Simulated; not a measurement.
`O[SiH2][AlH][SiH3]` + `CN[SiH3]` → `CN([SiH3])[SiH2]O` + `[AlH2][SiH3]`  (cleavage of the Si–Al bond)

Calculated with an electronic-structure code (gas phase, PBE0-D4/def2-TZVP geometries, no zero-point term in ΔE). CCSD(T)/CBS is the MP2 limit (def2-TZVPP, def2-QZVPP) plus CCSD(T) − MP2 in def2-TZVPP, frozen cores. This one scheme is used for every species. Functionals use def2-TZVPP. B3LYP here is the variant with VWN-RPA as its local correlation; programs differ in this. Each species was taken in one conformer, which may not be the lowest.

| level | ΔE (kJ/mol) | difference from CCSD(T)/CBS |
| --- | --- | --- |
| PBE-D4 | -60.8 | 22.2 |
| r2SCAN-D4 | -75.0 | 8.0 |
| PBE0-D4 | -67.1 | 15.9 |
| B3LYP-D4 | -79.6 | 3.4 |
| ωB97X-V | -80.0 | 3.0 |
| ωB97M-V | -87.4 | -4.4 |
| B2PLYP | -81.0 | 2.0 |
| PBE | -55.5 | 27.5 |
| r2SCAN | -73.6 | 9.4 |
| PBE0 | -62.7 | 20.3 |
| B3LYP | -71.2 | 11.8 |
| HF/def2-TZVPP | -86.5 | -3.5 |
| MP2/def2-TZVPP | -93.9 | -10.9 |
| SCS-MP2/def2-TZVPP | -92.1 | -9.1 |
| CCSD/def2-TZVPP | -83.8 | -0.8 |
| CCSD(T)/def2-TZVPP | -84.0 | -1.0 |
| HF/def2-QZVPP | -87.7 | -4.7 |
| MP2/def2-QZVPP | -93.8 | -10.8 |
| SCS-MP2/def2-QZVPP | -91.9 | -8.9 |
| HF/CBS(def2) | -87.9 | -4.9 |
| MP2/CBS(def2) | -92.9 | -9.9 |
| CCSD/CBS(def2) | -82.8 | 0.2 |
| CCSD(T)/CBS | -83.0 | 0 |

Largest T1 diagnostic among the species: 0.013.

The D4 term adds −8.4 kJ/mol with B3LYP and −4.4 kJ/mol with PBE0; it sums over pairs of atoms, weighted by their polarisabilities, and B3LYP, whose exchange is more repulsive, gets the larger term. From PBE to PBE0 (25 % exact exchange), in def2-TZVPP and without D4, ΔE moves by −7.2 kJ/mol.

CCSD(T)/CBS has its own doubt, a few kJ/mol and more with outer-core shells, so smaller differences from it don't rank the levels.

Wall-clock times of runs on species here (7 to 14 atoms): PBE-D4/def2-TZVPP single point (4 runs), 1.7 to 7 s each on 2 to 4 threads, plus one NVIDIA H100 GPU for one of the runs; PBE0-D4/def2-TZVP vibrational analysis (2 runs), 44 s to 2.8 min each on 2 threads. They ran on AMD EPYC 7R13 or Arm Neoverse V1 (where recorded). Some hosts and some GPUs were shared, so the times are rough. The program was a development build.
